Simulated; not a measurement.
Consider the formal exchange of groups at a B–Si bond: `OB[SiH2][AlH2]` + `C#CCCCl` → `OBCCCl` + `C#C[SiH2][AlH2]`.

Calculated with an electronic-structure code (gas phase, PBE0-D4/def2-TZVP geometries, no zero-point term in ΔE). CBS: MP2 limit from def2 TZ/QZ plus the TZ coupled-cluster correction, frozen cores. DFT in def2-TZVPP. Each species was taken in one conformer, which may not be the lowest.

```
             level  ΔE (kJ/mol)
         r2SCAN-D4        -72.3
     HF/def2-TZVPP        -82.5
SCS-MP2/def2-TZVPP        -81.1
   CCSD/def2-TZVPP        -76.2
    MP2/def2-QZVPP        -82.4
SCS-MP2/def2-QZVPP        -82.2
      HF/CBS(def2)        -83.0
     MP2/CBS(def2)        -82.8
```

(1) What does CCSD(T)/CBS give? (Estimate.)

Largest T1 diagnostic among the species: 0.015.

Answers

(1) The calculation gave: -77.0 kJ/mol. The listed levels differ from it by 4.7, -5.5, -4.1, 0.8, -5.4, -5.2, -6.0, -5.8 kJ/mol.

From PBE to PBE0 (25 % exact exchange), in def2-TZVPP and without D4, ΔE moves by −4.4 kJ/mol.

CCSD(T)/CBS has its own doubt, a few kJ/mol and more with outer-core shells, so smaller differences from it don't rank the levels.

Wall-clock times of runs on species here (9 to 11 atoms): PBE0-D4/def2-TZVPP single point (4 runs), 1.4 to 6.5 s each on 2 to 4 threads; PBE0-D4/def2-TZVP vibrational analysis (2 runs), 63 s to 4.1 min each on 2 threads. They ran on various AMD EPYC and Arm Neoverse processors. The hosts were shared with other jobs. The program was a development build.
